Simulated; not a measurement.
Reaction: H2BSeO (SMILES O[B][SeH], doublet) → H2BSeO (SMILES [O]B[SeH], doublet)
Each species at its own B3LYP-D3(BJ)/def2-TZVP minimum, one conformer.

Total energies in hartree. Open shells are spin-unrestricted; no spin-orbit coupling. Cores are frozen in correlated methods (noble-gas shells, and filled d and f shells in the p block). No relativity.

| species | HF/cc-pVTZ | CCSD(T)/cc-pVTZ | HF/cc-pVQZ | CCSD(T)/cc-pVQZ | CCSD(T)/cc-pVDZ | CCSDT(Q)/cc-pVDZ |
|---|---|---|---|---|---|---|
| 1: H2BSeO (SMILES [B](O)[SeH], doublet) | -2500.65522 | -2501.16896 | -2500.66640 | -2501.21662 | -2500.94963 | -2500.95155 |
| 2: H2BSeO (SMILES B([O])[SeH], doublet) | -2500.65922 | -2501.16521 | -2500.66997 | -2501.21146 | -2500.95145 | -2500.95426 |

Question: Work out the isomerisation energy (electronic) in kcal/mol: take Hartree-Fock from cc-pVQZ, extrapolate the CCSD(T) correlation energy as X^-3 (X = 3, 4), and add CCSDT(Q) - CCSD(T) in cc-pVDZ. 1 hartree = 627.51 kcal/mol.

Answer: 
Species 1: correlation (64·(-0.55022) - 27·(-0.51374))/37 = -0.57684; step -0.00192; E1 = -2500.66640 + (-0.57684) + (-0.00192) = -2501.24516
Species 2: correlation (64·(-0.54149) - 27·(-0.50599))/37 = -0.56740; step -0.00281; E2 = -2500.66997 + (-0.56740) + (-0.00281) = -2501.24018
-1·E1 +1·E2 = 0.00498 hartree = 3.1 kcal/mol.
